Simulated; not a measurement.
Reactions of H4MgO2Si (`[OH][Mg][O][SiH3]`).

Computed with an electronic-structure code on PBE0-D4/def2-TZVP structures; ΔE is electronic, products minus reactants. CBS: MP2 limit from def2 TZ/QZ plus the TZ coupled-cluster correction, frozen cores. This one scheme is used for every species, atoms too. Functionals use def2-TZVPP. B3LYP here is the variant with VWN-RPA as its local correlation; programs differ in this. Open shells (•) are unrestricted, without spin–orbit coupling. Spin–orbit coupling would lower the free atoms: a little for O, Si. Elements past krypton have def2 core potentials. For Ga, Mg, Sn outer-core shells are correlated without core-valence functions, so the limit isn't a true one: a few kJ/mol of doubt a bond, and 10 to 20 or more in all where bonds break to atoms. Scalar relativity is left out up to krypton. One conformer a species, not always the lowest.

```csv
reaction,B3LYP-D4 (kcal/mol),PBE-D4 (kcal/mol),ωB97M-V (kcal/mol)
`[OH][Mg][O][SiH3]` → `[OH][Mg][OH]` + `[SiH2]`,84.2,82.8,83.9
`[OH][Mg][O][SiH3]` + H–F → `[F][Mg][O][SiH3]` + H₂O,-14.6,-14.9,-14.3
`[OH][Mg][O][SiH3]` + `O[Si]1(O)CO1` → `O[Si]1(O[SiH3])CO1` + `[OH][Mg][OH]`,3.8,4.6,4.5
`[OH][Mg][O][SiH3]` + `CNC` → `C[N](C)[Mg][OH]` + `O[SiH3]`,26.9,24.6,26.9
`[OH][Mg][O][SiH3]` + `[OH][Ga]([Cl])[Cl]` → `[SiH3][O][Ga]([Cl])[Cl]` + `[OH][Mg][OH]`,5.4,6.2,5.8
`[OH][Mg][O][SiH3]` + `[Cl][SnH3]` → `[SiH3][SnH2][Cl]` + `[OH][Mg][OH]`,21.1,16.4,22.0
`[OH][Mg][O][SiH3]` + NH₃ → `[NH2][Mg][O][SiH3]` + H₂O,14.9,13.7,14.6
`[OH][Mg][O][SiH3]` + HCl → `[OH][Mg][Cl]` + `O[SiH3]`,-11.1,-11.7,-11.9
`[OH][Mg][O][SiH3]` → 4 H• + Mg (atom) + 2 O• + Si•,631.1,632.6,633.4
`[OH][Mg][O][SiH3]` + H₂S → `[SiH3][O][Mg][SH]` + H₂O,-2.9,-5.0,-3.5
```

Question: Give the CCSD(T)/CBS values in the same order. (An estimate is asked.)

Answer: The calculation gave: 86.0, -13.7, 5.1, 27.5, 6.3, 21.6, 14.5, -10.0, 644.9, -3.8 kcal/mol.

Largest T1 diagnostic: 0.014, for `[SiH2]`.

Wall-clock times of runs on species here (2 to 12 atoms): PBE-D4/def2-TZVPP single point (21 runs), 0.2 to 14 s each on 2 to 4 threads, plus one NVIDIA H100 GPU for one of the runs; PBE0-D4/def2-TZVP vibrational analysis (20 runs), 0.8 s to 11 min each on 2 to 4 threads. They ran on AMD EPYC 7R13 or Arm Neoverse V1 (where recorded). Some hosts and some GPUs were shared, so the times are rough. The program was a development build.
